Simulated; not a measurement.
`FC(F)(F)CO[SiH3]`. Charge 0, multiplicity 1.

Z-matrix (Å, degrees):
```
C
F 1 1.333
F 1 1.333 2 107.7
F 1 1.341 2 107.8 3 -116.1
C 1 1.514 2 112.0 3 123.6
O 5 1.392 1 109.1 2 -60.6
H 5 1.097 1 107.1 2 61.2
H 5 1.097 1 107.1 2 177.6
Si 6 1.650 5 123.5 1 -179.4
H 9 1.478 6 106.0 5 179.8
H 9 1.488 6 110.1 5 59.5
H 9 1.488 6 110.2 5 -60.0
```

Q: What are the harmonic wavenumbers in cm⁻¹ at PBE0-D4/def2-TZVP (finite differences of forces, unscaled)? (An estimate is asked.)

A: The calculation gave: 15, 83, 119, 142, 226, 355, 371, 537, 547, 657, 712, 726, 850, 870, 939, 954, 974, 982, 1191, 1203, 1208, 1311, 1327, 1453, 1489, 2216, 2217, 2275, 3028, 3077.

Q: Is this a minimum?

A: Yes, all 30 modes are real.

Q: Give the ideal-gas thermochemistry at 298.15 K and 1 bar (rigid rotor, harmonic oscillator; point group Cs, symmetry number 1).

A: Zero-point energy 191.7 kJ/mol; H(298) − E = 215.7 kJ/mol; entropy 389.3 J/(mol·K), of which translation 169.6, rotation 119.3, vibration 100.4; G(298) − E = 99.6 kJ/mol. Modes under 100 cm⁻¹ are hindered rotations or soft bends, so the harmonic entropy is rough.

Wall times of runs on this molecule (12 atoms): PBE0-D4/def2-TZVP relaxation, 17 s; PBE0-D4/def2-TZVP vibrational analysis, 1.8 min. They ran on 4 threads of AMD EPYC 9R45. The hosts were shared with other jobs. The program was a development build.
